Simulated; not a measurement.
Consider the formal exchange of groups at a C–Si bond: `ClC[SiH2][SbH2]` + `CCF` → `FCCCCl` + `[SiH3][SbH2]`.

Isolated molecules relaxed with PBE0-D4/def2-TZVP; ΔE leaves out vibrations. CCSD(T)/CBS is the MP2 limit (def2-TZVPP, def2-QZVPP) plus CCSD(T) − MP2 in def2-TZVPP, frozen cores. Functionals use def2-TZVPP. def2 core potentials past Kr. For Sb outer-core shells are correlated without core-valence functions, which leaves a few kJ/mol of doubt a bond. Each species was taken in one conformer, which may not be the lowest.

```csv
level,ΔE (kcal/mol)
ωB97M-V,5.4
CCSD/def2-TZVPP,4.5
```

What does CCSD(T)/CBS give? (Estimate.)

The calculation gave: +5.6 kcal/mol. The listed levels differ from it by -0.2, -1.1 kcal/mol.

Largest T1 diagnostic among the species: 0.014.

The D4 term adds +0.8 kcal/mol with B3LYP and +0.5 kcal/mol with PBE0; it sums over pairs of atoms, weighted by their polarisabilities, and B3LYP, whose exchange is more repulsive, gets the larger term. In def2-TZVPP, CCSD(T) changes the Hartree–Fock value by +1.2 kcal/mol (the triples alone add +0.2 kcal/mol) and MP2 changes it by +2.0 kcal/mol.

B3LYP here is the variant with VWN-RPA as its local correlation; programs differ in this.

CCSD(T)/CBS has its own doubt, a few kJ/mol and more with outer-core shells, so smaller differences from it don't rank the levels.

Wall-clock times of runs on species here (7 to 11 atoms): PBE0-D4/def2-TZVPP single point (4 runs), 1.6 to 4.1 s each; CCSD(T)/def2-TZVPP single point (4 runs), 9.5 s to 3.9 min each. They ran on 2 to 4 threads of Arm Neoverse V1 or Arm Neoverse V2 (where recorded). Some hosts were shared, so the times are rough. The program was a development build.
